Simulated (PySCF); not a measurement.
# Spinor energies of Cm⁷⁹⁺ (curium, charge +79)

Start: [Ne] 3s2 3p5; 3p1/2 filled at m_j = -1/2, +1/2; 3p3/2 filled at m_j = -1/2, +1/2, +3/2. Calculated with PySCF 2.14 in an even-tempered Gaussian basis (17 s from 32 bohr⁻², ratio 2.4; 15 p from 42 bohr⁻², ratio 2.4; 4 d from 140 bohr⁻², ratio 2.6; 4 f from 220 bohr⁻², ratio 2.6): generalised Hartree-Fock with the X2C-1e Hamiltonian and a Gaussian nucleus; one run each with spin-orbit coupling (SO) switched off, then screened by Boettger's factors.

```json
{"spinor shell": "1s1/2", "electrons": "2", "ε, spin-free (eV)": "-136378.5", "ε, screened SO (eV)": "-136271.6", "weight of nominal j (screened SO)": "1.000", "rms radius, screened SO (bohr)": "0.0143"}
{"spinor shell": "2s1/2", "electrons": "2", "ε, spin-free (eV)": "-31761.3", "ε, screened SO (eV)": "-31726.1", "weight of nominal j (screened SO)": "1.000", "rms radius, screened SO (bohr)": "0.0574"}
{"spinor shell": "2p1/2", "electrons": "2", "ε, spin-free (eV)": "-27341.6", "ε, screened SO (eV)": "-30927.0", "weight of nominal j (screened SO)": "1.000", "rms radius, screened SO (bohr)": "0.0478"}
{"spinor shell": "2p3/2", "electrons": "4", "ε, spin-free (eV)": "-27341.6", "ε, screened SO (eV)": "-26102.8", "weight of nominal j (screened SO)": "1.000", "rms radius, screened SO (bohr)": "0.0575"}
{"spinor shell": "3s1/2", "electrons": "2", "ε, spin-free (eV)": "-12547.5", "ε, screened SO (eV)": "-12536.2", "weight of nominal j (screened SO)": "1.000", "rms radius, screened SO (bohr)": "0.140"}
{"spinor shell": "3p1/2", "electrons": "2", "ε, spin-free (eV)": "-11275.0", "ε, screened SO (eV)": "-12223.2", "weight of nominal j (screened SO)": "1.000", "rms radius, screened SO (bohr)": "0.132"}
{"spinor shell": "3p3/2", "electrons": "3", "ε, spin-free (eV)": "-11275.0", "ε, screened SO (eV)": "-10934.8", "weight of nominal j (screened SO)": "1.000", "rms radius, screened SO (bohr)": "0.148"}
```

| quantity | spin-free | screened SO |
| --- | --- | --- |
| E (hartree) | -23112.59012 | -23234.08354 |
| M_J | 3/2 | 3/2 |
| ⟨J²⟩ | 3.750 | 3.750 |
| ⟨L²⟩ | 2.000 | 2.157 |
| ⟨S²⟩ | 0.750 | 0.908 |

Each row is a mean over spinors that exchange with the open shell spreads, by up to 39.022 eV (3s1/2).

Breit and QED terms are absent; they matter most for the inner s and p1/2 levels.

Densities and radii are taken from the X2C orbitals without a picture-change correction, which distorts them close to the nucleus.

Without spin-orbit coupling the j labels of p, d and f shells carry no meaning; the spin-free column gives the mean over the occupied spinors of each nl shell.
